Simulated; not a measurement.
CF3, charge +1, singlet, geometry from GFN2-xTB (a state made from the parent by changing its charge); B3LYP/6-311G**.

Here is a job for the program.
Input:
```yaml
crystal:
  periodic: [false, false, false]
  atoms:
    - {symbol: F, position_ang: [-0.60879721, 1.07665952, 0.03086995]}
    - {symbol: C, position_ang: [-0.00000000, 0.00000000, 0.00000000]}
    - {symbol: F, position_ang: [-0.62832655, -1.06492312, -0.04390022]}
    - {symbol: F, position_ang: [1.23712376, -0.01173641, 0.01303027]}
basis:
  gaussian:
    orbitals: 6-311G__.json
hamiltonian:
  xc: b3lyp
total_charge: 1
```
The basis file holds 6-311G** in the JSON format of the Basis Set Exchange.

### Question
Predict the main parts of the log of this run.

### Answer

```
Functional definition: B3LYP
602 factors; their error is unknown
mean field evaluation 1: about -9172.8240 eV, gradient 7.3e1 eV
mean field evaluation 2: about -9163.9122 eV, gradient 1.1e2 eV
mean field evaluation 4: about -9179.0591 eV, gradient 1.0e0 eV
mean field evaluation 8: about -9179.0623 eV, gradient 5.6e-2 eV
mean field -9179.06234593 eV, -337.3243194209 hartree, gradient 5.4e-5 eV, S^2 0.000000; 0 other end points of the search recorded, 0 dependent functions left out
reference -9179.06245328 eV, -337.3243233660 hartree; 16, 16 occupied and 56, 56 virtual orbitals, 602 factors
Total energy: -9179.06245328 eV, -337.3243233660 hartree
```
